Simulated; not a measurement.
Computed with an electronic-structure code on PBE0-D4/def2-TZVP structures; ΔE is electronic, products minus reactants. CCSD(T)/CBS adds triple-zeta CCSD(T) − MP2 to the extrapolated MP2 energy (def2 sets, frozen cores). Elements past krypton have def2 core potentials. For I, Sn outer-core shells are correlated without core-valence functions, which leaves a few kJ/mol of doubt a bond. Each species was taken in one conformer, which may not be the lowest.

Consider the formal exchange of groups at the Si–C bond: `C[SiH2]CF` + `[F][SnH2][I]` → `FC[SiH2][SnH2][F]` + `CI`.

```json
{"species": "`C[SiH2]CF`", "HF/def2-TZVPP energy (Eh)": "-468.26596"}
{"species": "`[F][SnH2][I]`", "HF/def2-TZVPP energy (Eh)": "-610.72875"}
{"species": "`FC[SiH2][SnH2][F]`", "HF/def2-TZVPP energy (Eh)": "-742.64684"}
{"species": "`CI`", "HF/def2-TZVPP energy (Eh)": "-336.28981"}
```

Q: Work out ΔE.

A: ΔE = (-742.64684) + (-336.28981) − (-468.26596) − (-610.72875) = 0.05806 Eh = +1.58 eV. CCSD(T)/CBS gives +1.42 eV.

Largest T1 diagnostic among the species: 0.013.

In def2-TZVPP, CCSD(T) changes the Hartree–Fock value by −0.23 eV (the triples alone add −0.03 eV) and MP2 changes it by −0.14 eV. From PBE to PBE0 (25 % exact exchange), in def2-TZVPP and without D4, ΔE moves by +0.08 eV.

Wall times of runs on species here (5 to 11 atoms): PBE0-D4/def2-TZVPP single point (4 runs), 0.6 to 6 s each; PBE0-D4/def2-TZVP vibrational analysis (3 runs), 15 s to 3.1 min each. They ran on 2 to 4 threads of AMD EPYC 7R13 or Arm Neoverse V1 (where recorded). Some hosts were shared, and the program was a development build.
